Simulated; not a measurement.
Reactions of BH₄NOSi (`N[SiH]1BO1`).

Program: an electronic-structure code. Geometries: PBE0-D4/def2-TZVP. ΔE: electronic, gas phase. CBS: MP2 limit from def2 TZ/QZ plus the TZ coupled-cluster correction, frozen cores. This one scheme is used for every species. Each species was taken in one conformer, which may not be the lowest.

Task: Order these by ΔE at CCSD(T)/CBS, lowest first. (An estimate is asked.)
A. `N[SiH]1BO1` + `[NH2][Al]([SH])[O][SiH3]` → `S[SiH]1BO1` + `[NH2][Al]([NH2])[O][SiH3]`
B. `N[SiH]1BO1` + BH₃ → `B[SiH]1BO1` + NH₃
C. `N[SiH]1BO1` → `O[SiH]1BN1`
D. `N[SiH]1BO1` + `NBCF` → `F[SiH]1BO1` + `NBCN`

Result: D (-64.6 kJ/mol), C (+4.4 kJ/mol), A (+29.1 kJ/mol), B (+65.8 kJ/mol).

Largest T1 diagnostic: 0.021, for `B[SiH]1BO1`.

Wall times of runs on species here: PBE0-D4/def2-TZVP vibrational analysis (11 runs), 3.5 s to 2.8 min each. They ran on 2 to 4 threads of various AMD EPYC, Arm Neoverse and Intel Xeon processors (where recorded). Some shared hosts; development build.
